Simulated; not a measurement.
Results of a calculation; reference values are marked as such.
Ionisation ladder of actinium, from Ac22+ to Ac43+. Each ion is in the ground configuration listed by NIST, and IE = E(next ion) - E(this ion). Level of theory: non-relativistic Kohn-Sham, TPSS, spin-polarised, spherical densities, point nucleus; open shells are filled with parallel spins first (spin-orbit coupling, left out, can overturn this in heavy ions); meta-GGA in the generalised Kohn-Sham scheme; relativity is left out, which matters for an element this heavy (a radial shooting solver on a logarithmic mesh with Libxc functionals).

| species | configuration | E (hartree) | IE, Delta-SCF (eV) | -e(HOMO) (eV) | HOMO | <r> HOMO (bohr) | IE, NIST (eV) | kind | error (eV) |
|---|---|---|---|---|---|---|---|---|---|
| Ac22+ | [Kr] 4d10 4f14 5s2 5p5 | -23546.7918 | 613.41 | 599.36 | 5p down | 0.765 | 640 | theory | -26.6 |
| Ac23+ | [Kr] 4d10 4f14 5s2 5p4 | -23524.2495 | 641.22 | 627.40 | 5p down | 0.759 | 670 | theory | -28.8 |
| Ac24+ | [Kr] 4d10 4f14 5s2 5p3 | -23500.6852 | 677.75 | 663.18 | 5p up | 0.753 | 710 | theory | -32.2 |
| Ac25+ | [Kr] 4d10 4f14 5s2 5p2 | -23475.7783 | 706.83 | 692.32 | 5p up | 0.747 | 780 | theory | -73.2 |
| Ac26+ | [Kr] 4d10 4f14 5s2 5p1 | -23449.8026 | 735.56 | 721.29 | 5p up | 0.741 | 820 | theory | -84.4 |
| Ac27+ | [Kr] 4d10 4f14 5s2 | -23422.7714 | 815.90 | 801.23 | 5s | 0.719 | 920 | theory | -104.1 |
| Ac28+ | [Kr] 4d10 4f14 5s1 | -23392.7876 | 848.95 | 834.12 | 5s up | 0.714 | 950 | theory | -101.1 |
| Ac29+ | [Kr] 4d10 4f14 | -23361.5893 | 1107.3 | 1078.2 | 4f | 0.357 | 1030 | theory | +77.3 |
| Ac30+ | [Kr] 4d10 4f13 | -23320.8964 | 1166.2 | 1136.6 | 4f down | 0.353 | 1100 | theory | +66.2 |
| Ac31+ | [Kr] 4d10 4f12 | -23278.0377 | 1226.2 | 1196.0 | 4f down | 0.349 | 1170 | theory | +56.2 |
| Ac32+ | [Kr] 4d10 4f11 | -23232.9766 | 1287.1 | 1256.5 | 4f down | 0.345 | 1240 | theory | +47.1 |
| Ac33+ | [Kr] 4d10 4f10 | -23185.6775 | 1348.9 | 1317.8 | 4f down | 0.342 | 1310 | theory | +38.9 |
| Ac34+ | [Kr] 4d10 4f9 | -23136.1057 | 1411.7 | 1380.1 | 4f down | 0.338 | 1380 | theory | +31.7 |
| Ac35+ | [Kr] 4d10 4f8 | -23084.2277 | 1475.3 | 1443.3 | 4f down | 0.335 | 1460 | theory | +15.3 |
| Ac36+ | [Kr] 4d10 4f7 | -23030.0113 | 1557.0 | 1524.0 | 4f up | 0.330 | 1530 | theory | +27.0 |
| Ac37+ | [Kr] 4d10 4f6 | -22972.7924 | 1623.6 | 1590.2 | 4f up | 0.327 | 1610 | theory | +13.6 |
| Ac38+ | [Kr] 4d10 4f5 | -22913.1250 | 1691.2 | 1657.3 | 4f up | 0.323 | 1680 | theory | +11.2 |
| Ac39+ | [Kr] 4d10 4f4 | -22850.9752 | 1759.6 | 1725.3 | 4f up | 0.320 | 1750 | theory | +9.6 |
| Ac40+ | [Kr] 4d10 4f3 | -22786.3100 | 1828.9 | 1794.1 | 4f up | 0.317 | 1820 | theory | +8.9 |
| Ac41+ | [Kr] 4d10 4f2 | -22719.0973 | 1899.1 | 1863.9 | 4f up | 0.315 | 1900 | theory | -0.9 |
| Ac42+ | [Kr] 4d10 4f1 | -22649.3061 | 1970.1 | 1934.5 | 4f up | 0.312 | 1970 | theory | +0.1 |
| Ac43+ | [Kr] 4d10 | -22576.9066 | 2310.3 | 2277.5 | 4d | 0.338 | 2298 | theory | +12.3 |

Reference values: NIST Atomic Spectra Database (exp. = measured, semi-emp. = semi-empirical, theory = theoretical value adopted there). The ionisation energy per charge of the ion left behind rises most, in proportion, at Ac29+ ([Kr] 4d10 4f14), from 29.274 to 36.910 eV. Relativity is left out here, which matters for elements this heavy. Open shells are spherical and high-spin; term and fine-structure splittings are not resolved.

Timing: 23 timed runs behind this took 0.14 to 0.24 s of wall time each (median 0.19 s), on one thread (processor not recorded).
